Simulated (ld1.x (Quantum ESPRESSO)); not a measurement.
## LDA (PZ) PAW dataset for Ni, non-relativistic all-electron reference.

nickel, PAW, made with ld1.x (Quantum ESPRESSO) 7.5 (LDA (PZ), non-relativistic). Core [Ne], reference 3s2 3p6 3d8.5 4s1.5 4p0. Waves: 3s (bound): rcut 1.30, rcutus 1.50 bohr; 4s (bound): rcut 1.30, rcutus 1.50 bohr; 3p (bound): rcut 1.10, rcutus 1.20 bohr; 4p (bound, empty): rcut 1.10, rcutus 1.20 bohr; 3d (bound): rcut 0.85, rcutus 1.15 bohr; 3d channel at 0.4 Ry: rcut 0.85, rcutus 1.15 bohr. Local part: all-electron potential smoothed inside 1.15 bohr (lloc = -1). Core correction: Bessel-smoothed model core inside 0.85 bohr. Augmentation charge: PSQ, inside the norm-conserving radii.

All-electron outer shells of the reference configuration (LDA (PZ), non-relativistic, ld1.x):

```csv
shell,level (eV),outermost node (bohr),outermost maximum (bohr)
2p,-836.88,–,0.17
3s,-104.71,0.30,0.65
3p,-67.86,0.27,0.65
3d,-7.10,–,0.63
4s,-5.14,0.94,2.32
4p,-1.10,1.02,3.34
```

Calculated quality:

| Quantity | Value |
| --- | --- |
| Largest excitation error | -5.8 meV (all-electron minus pseudo) for 3s1 3p6 3d8 4s2 4p0, out of 7 test configurations |
| Lowest eigenvalue of the overlap operator | -0.04 (s channel); it is negative, so in a basis up to 400 Ry S is not positive definite and the file is unfit for use |
| Density cutoff estimated by the generator | 554 Ry |

The ghost test of this file was not conclusive. Its overlap operator is not positive definite in a basis up to 400 Ry (lowest eigenvalue s -0.04), so the file is unfit for use: the generalised eigenproblem breaks down once the basis is large enough, and its test numbers describe a broken file.

Generation and tests took about 2.3 s on one core of a shared server CPU.
